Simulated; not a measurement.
## One elementary step

Start structure (CH$_{8}$GaN, singlet), relaxed at PBE0-D4/def2-TZVP:

| atom | x (Å) | y (Å) | z (Å) |
| --- | --- | --- | --- |
| Ga1 | -1.2167 | 1.3874 | 0.2594 |
| N2 | 0.1008 | 0.1933 | 0.6310 |
| C3 | 0.0501 | -1.2438 | 0.5074 |
| H4 | -2.5516 | 0.7855 | -0.2836 |
| H5 | -0.8861 | 2.8916 | 0.5113 |
| H6 | 1.5075 | 0.2612 | -1.7184 |
| H7 | 1.9432 | 0.1245 | -2.3112 |
| H8 | 0.9777 | 0.5281 | 0.9992 |
| H9 | 0.8078 | -1.6295 | -0.1865 |
| H10 | 0.1930 | -1.7507 | 1.4696 |
| H11 | -0.9259 | -1.5478 | 0.1220 |

The step: CH₆GaN ([CH3][NH][GaH2]) + H₂ → CH₅N ([CH3][NH2]) + GaH₃ (still joined by a long Ga–N bond); bonds formed: Ga1–H7, N2–H6; bonds broken: H6–H7; bonds weakened to dative contacts: Ga1–N2. Program: an electronic-structure code. Basis: def2-TZVPP and def2-QZVPP. Cores are frozen in the correlated methods. Filled d shells of the heavier atoms are correlated. The def2 sets are not built for correlating such inner shells, so the correlated values are less sure here. Extrapolation: Hartree–Fock as exp(−7.88 √X), correlation as X^−2.97. Energies below are by CCSD(T) at an estimated basis limit (MP2 extrapolated from triple and quadruple zeta, plus CCSD(T) − MP2 in triple zeta).

Problem. What are the electronic barrier and the energy of the step, from the start structure to the end structure? (Judge from chemistry; the value comes from the calculation.)

Solution. The calculation gives: Barrier 24.37 kcal/mol; step energy -16.26 kcal/mol (downhill); reverse barrier, their difference, 40.63 kcal/mol. Barrier and step energy count from the start structure, the reverse barrier from the end structure.

The saddle point: One imaginary mode of 1220i cm⁻¹.
```json
{"pair": "Ga1–H7", "start (Å)": "4.26", "saddle (Å)": "1.90", "end (Å)": "1.58"}
{"pair": "N2–H6", "start (Å)": "2.74", "saddle (Å)": "1.45", "end (Å)": "1.01"}
{"pair": "Ga1–N2", "start (Å)": "1.82", "saddle (Å)": "1.97", "end (Å)": "2.13"}
{"pair": "H6–H7", "start (Å)": "0.75", "saddle (Å)": "0.97", "end (Å)": "3.02"}
```

Zero-point energy (harmonic, PBE0-D4): ZPE is 49.98 kcal/mol at the start and 50.93 kcal/mol at the saddle, so the barrier goes from 24.37 to 25.32 kcal/mol.

The T1 diagnostic stays at or below 0.015.

Labels in which every atom is bracketed show which atoms are joined, not bond orders.

For scale, one of the runs: CCSD(T)/def2-TZVPP, 222 basis functions, launched by `dft run in.yaml --threads 4 --pin off --events-out ev --progress --plain --max-ram 9574MiB`. Time: 84 s of wall clock on 4 CPU threads of an Arm Neoverse V1; the host was shared. Peak host memory: 3.5 GiB.
